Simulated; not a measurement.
The numbers below are computed, except where a source is named.
Species: neutral krypton. Configuration: [Kr]. Level of theory: Dirac Kohn-Sham, PBE, spin-unpolarised, spherical densities, finite nucleus; Fermi nuclear charge, rms radius 4.1884 fm (a radial shooting solver on a logarithmic mesh with Libxc functionals).

Radial electron density D(r) = 4 pi r^2 rho(r):

```
   r/bohr * D(r) (the largest magnitude, 53.4, reaches the edge; | marks zero)
  0.00139 |*
 0.001592 |*
 0.001824 | *
 0.002073 | *
 0.002375 | *
 0.002721 |  *
 0.003118 |   *
 0.003572 |    *
 0.004092 |     *
 0.004651 |      *
 0.005329 |        *
 0.006105 |          *
 0.006994 |             *
 0.008013 |                *
  0.00918 |                   *
  0.01043 |                      *
  0.01195 |                          *
   0.0137 |                              *
  0.01569 |                                   *
  0.01798 |                                      *
   0.0206 |                                         *
  0.02341 |                                            *
  0.02682 |                                             *
  0.03073 |                                             *
   0.0352 |                                            *
  0.04033 |                                          *
  0.04584 |                                        *
  0.05251 |                                      *
  0.06016 |                                     *
  0.06893 |                                      *
  0.07897 |                                         *
  0.09048 |                                             *
   0.1028 |                                                  *
   0.1178 |                                                     *
    0.135 |                                                      *
   0.1546 |                                                   *
   0.1772 |                                             *
    0.203 |                                      *
   0.2307 |                                 *
   0.2643 |                              *
   0.3028 |                               *
   0.3469 |                                  *
   0.3975 |                                     *
   0.4517 |                                     *
   0.5175 |                                  *
   0.5929 |                            *
   0.6793 |                    *
   0.7783 |             *
   0.8917 |         *
    1.013 |      *
    1.161 |     *
     1.33 |     *
    1.524 |     *
    1.746 |    *
        2 |   *
    2.274 |  *
    2.605 | *
    2.984 |*
    3.419 |*
    3.917 *
    4.488 *
      5.1 *
    5.843 *
    6.695 *
```

D(r) has 3 maxima, at r = 0.0291, 0.130, 0.431 bohr, and minima at 0.0602, 0.273 bohr, inside which lie 2.07, 11.01 electrons.

Timing: the run behind this took 0.09 s of wall time on one thread (processor not recorded).
